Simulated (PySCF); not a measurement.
Species: C₅H₉GeN.
Atom-mapped SMILES: `[H]/[N:1]=[CH:2]\[C:3]1=[CH:4][CH2:5][GeH2:6][CH2:7]1` (hydrogens: H8 on N1; H9 on C2; H10 on C4; H11, H12 on C5; H13, H14 on Ge6; H15, H16 on C7)

All values: PBE0/pcSseg-1 and wB97X-D/def2-SVPD (PySCF, non-relativistic), on one gas-phase PBE0-D3(BJ)/def2-SVP geometry that isn't relaxed in the solvent. The solvent is an IEF-PCM continuum (cavity from Bondi-type radii × 1.2). Only the electrostatic response of the medium enters. Spin–orbit coupling is left out although an atom past zinc is present.

Gas phase at PBE0/pcSseg-1: HOMO -7.28 eV, LUMO -1.12 eV, dipole 3.08 D.

Task: What does the continuum do to the energy, the frontier levels and the dipole at PBE0/pcSseg-1 in benzene and methanol?

Result: 
```csv
solvent,ε,E(solvent) − E(gas) (kJ/mol),polarisation term (kJ/mol),distortion of the solute (kJ/mol),HOMO (eV),LUMO (eV),dipole (D)
benzene,2.271,-11.15,-12.05,0.90,-7.22,-1.09,3.50
methanol,32.61,-24.65,-29.03,4.38,-7.17,-1.09,3.98
```

Polarisation term: ½ Σ q·V over the induced surface charges. Distortion: the rise of the solute's own energy as its density leaves the gas-phase optimum. From benzene to methanol the lowering changes by a factor 2.21, Onsager's factor (ε − 1)/(2ε + 1) by 2.08 and ε itself by 14.4.

Task: Which radius a makes the point-dipole formula ΔE = −[(ε − 1)/(2ε + 1)]·μ²/a³ give the value in methanol, with the gas-phase dipole?

Result: μ = 1.213 au and |ΔE| = 0.00939 Eh give a = 2.23 Å; the farthest nucleus lies 3.12 Å from the centroid of the nuclei, so such a sphere wouldn't even hold the nuclei. The formula assumes a rigid point dipole at the centre of a sphere.

Task: Which IAO charges (PBE0/pcSseg-1) respond most in benzene (means over atoms taken as equivalent)?

Result: 
```tsv
atoms	environment	gas (e)	solvent (e)	change
N1	imine nitrogen	-0.434	-0.462	-0.028
H8	N–H hydrogen	+0.233	+0.240	+0.007
H10	vinylic hydrogen	+0.147	+0.152	+0.005
H9	hydrogen on a C=N carbon	+0.135	+0.139	+0.004
C4	alkene CH carbon	-0.124	-0.120	+0.004
C3	fully substituted alkene carbon	-0.042	-0.046	-0.004
```

Task: How do the nuclear quadrupole coupling constants eQVzz/h respond in benzene?

Result: 
```csv
nucleus,Q (barn),gas (MHz),solvent (MHz),η gas,η solvent
14N at N1,0.02044,-4.63,-4.49,0.41,0.39
73Ge at Ge6,-0.196,-19.33,-19.00,0.52,0.56
```

Gas phase at wB97X-D/def2-SVPD: HOMO -9.07 eV, LUMO 0.58 eV, dipole 3.16 D.

Task: What does the continuum do to the energy, the frontier levels and the dipole at wB97X-D/def2-SVPD in benzene?

Result: 
```tsv
solvent	ε	E(solvent) − E(gas) (kJ/mol)	polarisation term (kJ/mol)	distortion of the solute (kJ/mol)	HOMO (eV)	LUMO (eV)	dipole (D)
benzene	2.271	-11.21	-12.29	1.08	-9.01	0.60	3.64
```

Task: How does the static polarisability (wB97X-D/def2-SVPD, frozen core, with the continuum's full static response) change?

Result: 
```
 medium  isotropic (au)  principal values (au)  ⟨r²⟩ of the electrons (bohr²)
    gas            96.6      69.5, 96.5, 123.7                         1265.4
benzene           112.5     80.0, 111.7, 145.7                         1266.4
```

The isotropic value in benzene is 1.16 times the gas-phase one; no cavity-field correction is applied. ⟨r²⟩ is taken about the centre of nuclear charge.

Note: wB97X-D ran without an empirical dispersion term, which enters the total energy and its gradient alone.

Wall-clock times with 16 atoms in the input: PBE0/pcSseg-1 NMR shielding (3 runs), 26 to 29 s each; TDDFT wB97X-D/def2-SVPD (2 runs), 51 s to 2.9 min each. They ran on one thread of Arm Neoverse V1. The times give a sense of scale, and aren't a controlled comparison. The hosts were shared, so the times are rough.
